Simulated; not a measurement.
`[CH3][SnH2][CH2][AlH2]` + `CCN` → `CC[NH][AlH2]` + `[CH3][SnH2][CH3]`  (ligand exchange at the Al–C bond)

Computed with an electronic-structure code on PBE0-D4/def2-TZVP structures; ΔE is electronic, products minus reactants. CCSD(T)/CBS adds triple-zeta CCSD(T) − MP2 to the extrapolated MP2 energy (def2 sets, frozen cores). DFT in def2-TZVPP. B3LYP here is the variant with VWN-RPA as its local correlation; programs differ in this. def2 core potentials past Kr. For Sn outer-core shells are correlated without core-valence functions, which leaves a few kJ/mol of doubt a bond. Each species was taken in one conformer, which may not be the lowest.

`[CH3][SnH2][CH2][AlH2]`:

Cartesian coordinates in Å:
```
C 2.286 0.231 0.365
Sn 0.229 0.752 0.627
C -1.042 -0.956 0.252
Al -2.111 -0.453 -1.278
H 2.569 -0.529 1.093
H 2.436 -0.165 -0.640
H 2.920 1.107 0.499
H -0.193 1.964 -0.530
H -0.069 1.397 2.183
H -0.369 -1.799 0.075
H -1.610 -1.135 1.167
H -3.507 0.277 -1.071
H -1.537 -0.690 -2.742
```

`CCN`:

```xyz
10

C     0.598    0.446   -0.771
C    -0.510   -0.381   -0.138
N    -0.534   -0.399    1.316
H     0.550    0.411   -1.863
H     1.582    0.079   -0.467
H     0.525    1.495   -0.467
H    -0.439   -1.417   -0.483
H    -1.484   -0.018   -0.483
H    -0.630    0.543    1.678
H     0.342   -0.758    1.677
```

`CC[NH][AlH2]`:

Z-matrix (Å, degrees):
```
C
C 1 1.519
H 1 1.093 2 111.1
H 1 1.093 2 110.7 3 -120.6
H 1 1.094 2 110.8 3 119.8
N 2 1.449 1 113.2 3 -179.6
H 2 1.099 1 109.2 3 -55.9
H 2 1.095 1 109.4 3 59.7
Al 6 1.768 2 128.5 1 -117.0
H 6 1.011 2 111.7 1 61.4
H 9 1.584 6 117.4 2 -0.8
H 9 1.584 6 117.7 2 179.3
```

`[CH3][SnH2][CH3]`:

Cartesian coordinates in Å:
```
C 1.174 0.063 1.361
Sn -0.581 0.547 0.232
C -0.616 -0.589 -1.584
H 1.201 0.638 2.287
H 2.067 0.293 0.779
H 1.178 -1.000 1.607
H -0.584 2.222 -0.137
H -1.978 0.194 1.160
H 0.269 -0.365 -2.181
H -0.625 -1.656 -1.356
H -1.504 -0.347 -2.167
```

```tsv
level	ΔE (kJ/mol)	difference from CCSD(T)/CBS
r2SCAN-D4	-86.5	-2.9
PBE0-D4	-81.5	2.1
B3LYP-D4	-91.2	-7.6
ωB97X-V	-86.9	-3.3
B2PLYP	-91.7	-8.1
PBE	-83.2	0.4
r2SCAN	-86.7	-3.1
PBE0	-82.2	1.4
B3LYP	-92.5	-8.9
SCS-MP2/def2-TZVPP	-90.1	-6.5
CCSD(T)/def2-TZVPP	-86.9	-3.3
HF/def2-QZVPP	-93.0	-9.4
MP2/def2-QZVPP	-86.0	-2.4
SCS-MP2/def2-QZVPP	-88.4	-4.8
HF/CBS(def2)	-93.0	-9.4
CCSD/CBS(def2)	-84.7	-1.1
CCSD(T)/CBS	-83.6	0
```

Largest T1 diagnostic among the species: 0.011.

In def2-TZVPP, CCSD(T) changes the Hartree–Fock value by +5.9 kJ/mol (the triples alone add +1.1 kJ/mol) and MP2 changes it by +5.0 kJ/mol.

CCSD(T)/CBS has its own doubt, a few kJ/mol and more with outer-core shells, so smaller differences from it don't rank the levels.

Wall times of runs on species here (10 to 13 atoms): PBE0-D4/def2-TZVPP single point (4 runs), 1.1 to 4.5 s each; B3LYP-D4/def2-TZVPP single point (4 runs), 1.6 to 7.5 s each; wB97X-V/def2-TZVPP single point (4 runs), 2.7 to 14 s each; MP2/def2-QZVPP single point (4 runs), 7.5 to 47 s each; PBE0-D4/def2-TZVP vibrational analysis (3 runs), 47 s to 3.7 min each; CCSD(T)/def2-TZVPP single point (4 runs), 19 s to 10 min each. They ran on 2 to 4 threads of Arm Neoverse V1 or Intel Xeon 6975P-C (where recorded). Some hosts were shared, so the times are rough. The program was a development build.
